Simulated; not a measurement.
Ideal-gas functions of `[SiH3][SiH]1C=N1` at 298.15 K and 1 bar, from a frequency run at PBE0-D4/def2-TZVP.

Molar mass 87.23 g/mol, point group C1 (symmetry number 1), electronic degeneracy 1, moments of inertia 39.524, 208.51, 217.783 u Å². Harmonic wavenumbers (cm⁻¹, unscaled): 73, 152, 175, 418, 517, 520, 575, 660, 782, 810, 834, 880, 928, 940, 1146, 1622, 2217, 2227, 2234, 2240, 3113.

Use S(trans) = R[1.5 ln M + 2.5 ln T − 1.1517]; rotational temperatures θ = 24.2544 K / I; S(rot) = R[ln(√π/σ · √(T³/θAθBθC)) + 1.5]; for each mode x = 1.438777 ν̃/T, S = R[x/(eˣ − 1) − ln(1 − e⁻ˣ)] and H = RT x/(eˣ − 1); 1 cm⁻¹ = 0.0119627 kJ/mol; R = 8.31446 J/(mol·K).

Question: By hand: the entropy, in J/(mol·K).

Answer: Translation 164.6. Rotation: θ = 0.6137, 0.1163, 0.1114 K, giving 108.4. Vibration, mode by mode: 17.03, 11.08, 9.96, 3.76, 2.58, 2.55, 2.07, 1.49, 0.93, 0.83, 0.76, 0.63, 0.52, 0.50, 0.22, 0.03, 0.00, 0.00, 0.00, 0.00, 0.00, in all 55.0. Electronic 0.0. Sum 328.0 J/(mol·K).

Question: By hand: H − E and G − E in kJ/mol, counted from the electronic energy.

Answer: Zero-point energy ½ × 23063 × 0.0119627 = 137.9; thermal vibration 9.1; translation, rotation and pV give 4 RT = 9.9. H − E = 156.9 kJ/mol, and G − E = 156.9 − 298.15 × 328.0/1000 = 59.1 kJ/mol.

Vibration gives 17 % of the entropy, 17.0 J/(mol·K) of it from the mode under 150 cm⁻¹: soft modes count most, and the harmonic formula is weakest for them. The sum counts one conformer and one mirror image; others add a mixing term.

Wall times of runs on this molecule (9 atoms): PBE0-D4/def2-TZVP relaxation, 44 s; PBE0-D4/def2-TZVP vibrational analysis, 2.5 min. They ran on 2 threads of Arm Neoverse V1. The hosts were shared, so the times are rough. The program was a development build.
